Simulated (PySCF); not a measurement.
## Telling isomers of C6H10NP apart by NMR

Equivalent nuclei averaged, non-relativistic Hamiltonian, single conformer, no solvent model. Structure optimised with GFN2-xTB; σ from GIAO-PBE0/pcSseg-1; PySCF.

Scale: TMS for ¹H and ¹³C (reference shieldings calculated alike). Splittings of carbon signals by F and P are missing where no couplings were computed. Where no couplings were computed, multiplicities follow the n + 1 count of equivalent neighbours, and m marks all less simple cases (inequivalent or close neighbours, rings, F or P nearby). Shifts are as computed. Against solution values, carbons near 30 ppm lie about +3 ppm off and those near 130 ppm about +5 ppm. Of 1211 compounds with measured shifts, 218 miss one by over three times the rms of a fit or turn the order of signals round; such compounds aren't used in these exercises. OH and NH positions are gas-phase values without hydrogen bonding to other molecules.

(1) Tabulate the signals of `C=CC1=C(C)P1NC`, `CCn1cpc(C)c1`, `CC(C)n1ccpc1` and their relative energies.

(2) What is the quickest way to tell C=CC1=C(C)P1NC from CCn1cpc(C)c1?

(3) What is the quickest way to tell CCn1cpc(C)c1 from CC(C)n1ccpc1?

(4) What is the quickest way to tell C=CC1=C(C)P1NC from CC(C)n1ccpc1?

## Answers

(1) 
```json
{"SMILES": "C=CC1=C(C)P1NC", "carbon types": "2×C 1×CH 1×CH2 2×CH3", "δC": "158.5, 130.9, 130.3, 130.1, 33.8, 15.0", "δH": "7.20 (m, 1H), 5.93 (m, 1H), 5.90 (m, 1H), 2.68 (m, 3H), 2.58 (m, 3H), -0.09 (br s, 1H)", "E rel. (kcal/mol)": "51.9"}
{"SMILES": "CCn1cpc(C)c1", "carbon types": "1×C 2×CH 1×CH2 2×CH3", "δC": "159.1, 152.9, 131.1, 50.3, 21.5, 18.1", "δH": "7.88 (m, 1H), 7.11 (m, 1H), 4.00 (q, 2H), 2.61 (m, 3H), 1.39 (t, 3H)", "E rel. (kcal/mol)": "0.0"}
{"SMILES": "CC(C)n1ccpc1", "carbon types": "4×CH 2×CH3", "δC": "152.2, 134.6, 133.0, 55.5, 26.7", "δH": "8.08 (m, 1H), 7.39 (m, 1H), 7.24 (m, 1H), 4.26 (sept, 1H), 1.52 (d, 6H)", "E rel. (kcal/mol)": "0.2"}
```

Energies are electronic energies at PBE0/pcSseg-1 on these geometries, without zero-point or thermal terms, each for the one conformer computed, which needn't be the lowest.

(2) Both give the same number of carbon signals, but DEPT or the intensities differ. The first has a terminal =CH2 carbon at 130.1 ppm, the second an sp3 CH2 bonded to N at 50.3 ppm. Their most deshielded carbons lie at 158.5 and 159.1 ppm. In the proton spectra the most deshielded non-exchanging signals are 7.20 (m, 1H) and 7.88 (m, 1H).

(3) Count the carbon signals: 6 against 5. The first has a substituted aromatic carbon (C) at 152.9 ppm, the second an sp3 CH bonded to N at 55.5 ppm. Their most deshielded carbons lie at 159.1 and 152.2 ppm.

(4) Count the carbon signals: 6 against 5. The first has a fully substituted alkene carbon (C) at 158.5 ppm, the second an sp3 CH bonded to N at 55.5 ppm. Their most deshielded carbons lie at 158.5 and 152.2 ppm. In the proton spectra the most deshielded non-exchanging signals are 7.20 (m, 1H) and 8.08 (m, 1H).

Run times: 3 timed runs behind this (PBE0/pcSseg-1 NMR shielding; inputs of 18 atoms) took 33 to 99 s of wall time each, on one thread of Arm Neoverse V2 (where recorded). Some hosts were shared with other jobs, which can slow a run.
